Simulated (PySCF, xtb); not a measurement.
In(H)2(Me)(SH2) (CH₇InS), SMILES S.[CH3][InH2] (of its parts, which are bonded in the computed structure), neutral, multiplicity 1.

Harmonic wavenumbers (cm⁻¹) from GFN2-xTB (xtb) at its own minimum, in rising order: 37, 94, 94, 163, 233, 297, 322, 382, 456, 476, 636, 654, 668, 1126, 1257, 1450, 1469, 1521, 1600, 2408, 2409, 2939, 2941, 2986.

Q: What does PBE-D3(BJ)/def2-SVP (PySCF) give at its own minimum? (The exact figures need the calculation; the answer reports its results.)

A: 47, 76, 78, 140, 224, 318, 336, 437, 465, 495, 587, 667, 697, 1130, 1141, 1383, 1387, 1689, 1689, 2615, 2639, 2973, 3076, 3084. Paired by order, the mean absolute difference is 63 cm⁻¹ and the zero-point energies are 38.1 and 39.1 kcal/mol.
